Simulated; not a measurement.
Kinetic energies: the exact non-interacting value of the Kohn-Sham orbitals and orbital-free approximations, as 100 (|E| - |E exact|)/|E exact|, negative where the magnitude is too small. Species: Au+ [Xe] 4f14 5d10; Be [He] 2s2; Am [Rn] 5f7 7s2; Li2+ 1s1; Ru3+ [Kr] 4d5. Calculated with a radial shooting solver on a logarithmic mesh with Libxc functionals: non-relativistic Kohn-Sham, r2SCAN, spin-polarised, spherical densities, point nucleus; meta-GGA in the generalised Kohn-Sham scheme. Every spin shell is full or empty, so the densities are truly spherical. Functionals are evaluated on that one density, not self-consistently.

| functional | Au+ | Be | Am | Li2+ | Ru3+ |
|---|---|---|---|---|---|
| exact (hartree) | 17865.1 | 14.5821 | 27695.5 | 4.50016 | 4439.89 |
| Thomas-Fermi | -4.64 | -10.06 | -4.35 | -8.34 | -5.48 |
| von Weizsacker | -64.43 | -6.25 | -66.58 | 0.00 | -56.57 |
| TF + vW/9 | -0.69 | +0.35 | -0.63 | +2.77 | -0.66 |
| LC94 | +0.02 | +0.29 | +0.05 | +2.27 | +0.10 |
| revAPBEK | +0.18 | +1.12 | +0.19 | +3.00 | +0.35 |
| Thakkar | -0.78 | +0.53 | -0.80 | +2.46 | -0.50 |
| LKT | +16.00 | +54.75 | +14.94 | +62.62 | +20.24 |
| PG1 | +12.47 | +47.36 | +11.63 | +55.30 | +15.95 |
| DePristo-Kress | -0.20 | -1.17 | -0.18 | +2.94 | -0.05 |
| Ernzerhof | -0.48 | +2.51 | -0.44 | +6.69 | -0.35 |

Cost: 5 timed runs behind this took 0.05 to 0.89 s of wall time each (median 0.17 s), on one thread (processor not recorded).
